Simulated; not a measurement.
Ru2C6Se2O6⁺, that is Ru2(CO)6Se2 with one electron fewer. Total charge 1; doublet. Geometry r2SCAN-D4/def2-SVP, that of the neutral singlet; atoms count from 1.

Cartesian coordinates in Å:
```
Ru -0.327 1.062 -0.886
C -0.677 2.636 -1.912
O -0.907 3.557 -2.561
C -2.011 0.252 -1.058
O -3.048 -0.243 -1.141
C 0.445 0.025 -2.246
O 0.939 -0.612 -3.069
Ru 0.551 -0.449 1.230
C 1.466 -1.741 0.222
O 2.038 -2.516 -0.409
C 1.340 -0.825 2.930
O 1.807 -1.095 3.946
C -0.988 -1.507 1.412
O -1.945 -2.137 1.523
Se -0.394 1.897 1.519
Se 1.711 1.698 0.502
```

In the def2 sets Ru takes a core potential; there is no spin–orbit coupling. Single mean-field runs in def2-TZVP are fitted with def2-universal-jkfit.

Problem. Estimate the Mulliken populations from the PBE0/def2-TZVP orbitals of the program.

Solution. 
| atom | charge (e) | spin (α − β) | d electrons |
| --- | --- | --- | --- |
| Ru1 | 0.34 | 0.43 | 6.71 |
| C2 | 0.09 | 0.07 | – |
| O3 | -0.02 | 0.00 | – |
| C4 | 0.02 | 0.00 | – |
| O5 | -0.02 | 0.02 | – |
| C6 | 0.02 | 0.00 | – |
| O7 | -0.02 | 0.02 | – |
| Ru8 | 0.34 | 0.43 | 6.71 |
| C9 | 0.02 | 0.00 | – |
| O10 | -0.02 | 0.02 | – |
| C11 | 0.09 | 0.07 | – |
| O12 | -0.02 | 0.00 | – |
| C13 | 0.02 | 0.00 | – |
| O14 | -0.02 | 0.02 | – |
| Se15 | 0.09 | -0.03 | – |
| Se16 | 0.09 | -0.03 | – |
Mulliken values depend strongly on the basis.

Problem. Where does the spin sit?

Solution. Summed by element: Ru 0.86, C 0.12, O 0.09, Se -0.07, of 1 unpaired in all. Largest on single atoms: Ru8 0.43, Ru1 0.43, C2 0.07.

Problem. And the Mayer bond orders between heavy atoms (over 0.3)?

Solution. Ru1–C2 1.02 (1.91 Å); Ru1–C4 1.03 (1.88 Å); Ru1–C6 1.03 (1.88 Å); Ru1–Se15 0.71 (2.55 Å); Ru1–Se16 0.71 (2.55 Å); Ru8–C9 1.03 (1.88 Å); Ru8–C11 1.02 (1.91 Å); Ru8–C13 1.03 (1.88 Å); Ru8–Se15 0.71 (2.55 Å); Ru8–Se16 0.71 (2.55 Å); C2–O3 2.35 (1.15 Å); C4–O5 2.33 (1.15 Å); C6–O7 2.33 (1.15 Å); C9–O10 2.33 (1.15 Å); C11–O12 2.35 (1.15 Å); C13–O14 2.33 (1.15 Å); Se15–Se16 1.06 (2.35 Å).
